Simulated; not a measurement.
C2H7InOS can be A, `C[CH](O)[InH][SH]`, or B, `CS[CH](O)[InH2]`.

Calculated with an electronic-structure code (gas phase, PBE0-D4/def2-TZVP geometries, no zero-point term in ΔE). CCSD(T)/CBS is the MP2 limit (def2-TZVPP, def2-QZVPP) plus CCSD(T) − MP2 in def2-TZVPP, frozen cores. Functionals use def2-TZVPP. B3LYP here is the variant with VWN-RPA as its local correlation; programs differ in this. Elements past krypton have def2 core potentials. For In outer-core shells are correlated without core-valence functions, which leaves a few kJ/mol of doubt a bond. Each species was taken in one conformer, which may not be the lowest. Close contacts that the SMILES don't draw, and that count in the energies: In···S 2.82 Å in `CS[CH](O)[InH2]`.

(1) Which isomer does CCSD(T)/CBS put lower? Give the gap. (Best estimate.)

(2) Give E(B) − E(A) in kJ/mol with HF/def2-TZVPP, CCSD/def2-TZVPP, MP2/def2-TZVPP, PBE0-D4, B2PLYP, B3LYP, ωB97M-V. (Best estimate.)

Largest T1 diagnostic: 0.014.

## Answers

(1) The program gave: A, by 142.0 kJ/mol.

(2) Computed: HF/def2-TZVPP 156.1, CCSD/def2-TZVPP 148.1, MP2/def2-TZVPP 145.6, PBE0-D4 139.2, B2PLYP 146.6, B3LYP 147.8, ωB97M-V 138.1. None reverses the order clearly.

The D4 term adds −4.9 kJ/mol with B3LYP and −2.3 kJ/mol with PBE0; it sums over pairs of atoms, weighted by their polarisabilities, and B3LYP, whose exchange is more repulsive, gets the larger term. In def2-TZVPP, CCSD(T) changes the Hartree–Fock value by −11.5 kJ/mol (the triples alone add −3.5 kJ/mol) and MP2 changes it by −10.5 kJ/mol.

Wall-clock times of runs on species here (12 atoms): PBE0-D4/def2-TZVPP single point (2 runs), 2.2 to 4.8 s each; wB97M-V/def2-TZVPP single point (2 runs), 3.7 to 8 s each; MP2/def2-QZVPP single point (2 runs), 4.8 to 8 s each; CCSD(T)/def2-TZVPP single point (2 runs), 10 to 11 s each; PBE0-D4/def2-TZVP relaxation (2 runs), 35 to 43 s each. They ran on one NVIDIA H100 GPU, with 2 threads of AMD EPYC 7R13. The hosts and some GPUs were shared, and the program was a development build.
